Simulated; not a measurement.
Program: an electronic-structure code.

The input (input.yaml):

```yaml
crystal:
  periodic: [false, false, false]
  atoms:
    - { symbol: Ge, position_ang: [0.379775, 0.036996, -0.119862] }
    - { symbol: H, position_ang: [0.441815, 0.4733, 1.33289] }
    - { symbol: Cl, position_ang: [2.318046, 0.177395, -1.028836] }
    - { symbol: Cl, position_ang: [-0.948459, 1.267783, -1.276695] }
    - { symbol: Cl, position_ang: [-0.264239, -2.004381, -0.321135] }
    - { symbol: S, position_ang: [-2.74761, -0.049325, 1.866539] }
    - { symbol: H, position_ang: [-3.087903, 0.505283, 0.682161] }
    - { symbol: H, position_ang: [-2.661224, -1.279851, 1.314538] }
basis:
  gaussian: { orbitals: def2-SVP }
hamiltonian:
  xc: r2scan
  dispersion: d4
neb:
  order_check: false
  images: 7
  f_tol: 0.05
  max_iterations: 8
  final_atoms:
    - { symbol: Ge, position_ang: [0.379775, 0.036996, -0.119862] }
    - { symbol: H, position_ang: [0.441815, 0.4733, 1.33289] }
    - { symbol: Cl, position_ang: [2.318046, 0.177395, -1.028836] }
    - { symbol: Cl, position_ang: [-0.948459, 1.267783, -1.276695] }
    - { symbol: Cl, position_ang: [-0.264239, -2.004381, -0.321135] }
    - { symbol: S, position_ang: [-2.74761, -0.049325, 1.866539] }
    - { symbol: H, position_ang: [-3.087903, 0.505283, 0.682161] }
    - { symbol: H, position_ang: [-2.661224, -1.279851, 1.314538] }
  initial_path: idpp
```

Command:

```bash
$ dft run input.yaml --threads 4 --pin off --max-ram 5120MiB --backend cpu --events-out ev --progress --plain --runs-dir out
```

Q: What does the program answer?

A: The input was rejected before any iteration.

```
Error: invalid value for `neb.final_atoms`: is identical to crystal.atoms — the two endpoints must differ for a path to exist
```

The r2SCAN-D4/def2-SVP path search behind this (8 atoms in its input) lasted 0.05 s of wall time on 4 threads of Intel Xeon Platinum 8259CL (Skylake/Cascade Lake). The host was shared, and the program was a development build.
